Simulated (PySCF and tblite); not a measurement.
Values are calculated unless marked as measured or tabulated.
5 regioisomers of C6H5F3O:

| isomer | SMILES |
| --- | --- |
| A | [F:1][CH2:2][c:3]1[cH:4][cH:5][c:6]([CH:7]([F:8])[F:9])[o:10]1 |
| B | [F:1][CH2:2][c:3]1[cH:4][c:5]([CH:6]([F:7])[F:8])[cH:9][o:10]1 |
| C | [F:1][CH2:2][c:3]1[o:4][cH:5][cH:6][c:7]1[CH:8]([F:9])[F:10] |
| D | [F:1][CH2:2][c:3]1[cH:4][o:5][cH:6][c:7]1[CH:8]([F:9])[F:10] |
| E | [F:1][CH2:2][c:3]1[cH:4][cH:5][o:6][c:7]1[CH:8]([F:9])[F:10] |

Protocol: conformer search, at most 4 conformers an isomer, GFN2-xTB geometries, energies B3LYP/def2-SVP (IEF-PCM, methanol) (D3(BJ) added where defined), GIAO shieldings wB97X-D/pcSseg-1 (IEF-PCM, methanol), weights at 298.15 K with GFN2-xTB thermal terms. Programs: PySCF with density fitting and tblite.

What shifts does each isomer give (ppm)?


A: ¹H (against TMS): 7.36 (H5, 1H), 7.14 (H7, 1H), 6.92 (H4, 1H), 6.07 (H2, 2H). ¹³C (against TMS): 164.0 (C3), 154.9 (C6), 124.8 (C5), 117.1 (C7), 114.5 (C4), 84.7 (C2).

B: ¹H (against TMS): 8.26 (H9, 1H), 7.24 (H6, 1H), 7.00 (H4, 1H), 6.06 (H2, 2H). ¹³C (against TMS): 160.8 (C3), 151.4 (C9), 132.3 (C5), 119.5 (C6), 114.5 (C4), 84.6 (C2).

C: ¹H (against TMS): 7.85 (H5, 1H), 7.41 (H8, 1H), 7.14 (H6, 1H), 6.09 (H2, 2H). ¹³C (against TMS): 159.1 (C3), 151.6 (C5), 132.2 (C7), 120.0 (C6), 119.1 (C8), 80.9 (C2).

D: ¹H (against TMS): 8.09 (H6, 1H), 7.87 (H4, 1H), 7.47 (H8, 1H), 6.08 (H2, 2H). ¹³C (against TMS): 151.8 (C6), 149.9 (C4), 130.9 (C3), 130.2 (C7), 119.2 (C8), 81.1 (C2).

E: ¹H (against TMS): 7.87 (H5, 1H), 7.43 (H8, 1H), 6.90 (H4, 1H), 6.24 (H2, 2H). ¹³C (against TMS): 153.2 (C5), 149.6 (C7), 136.8 (C3), 118.3 (C4), 117.0 (C8), 84.4 (C2).

Shifts are unscaled: against experiment ¹³C can be off by 15 ppm or more and ¹H by 0.8 ppm. The minima are those of GFN2-xTB; planar forms about aryl–S or allylic bonds may be saddles in DFT. The search found a single conformer for at least one isomer; other rotamers may be missing.

Timing: the run behind this (15 atoms in its input) needed 8.4 min of wall time on one thread of Arm Neoverse V1, with a peak memory of 1.1 GiB. The host was shared with other jobs.
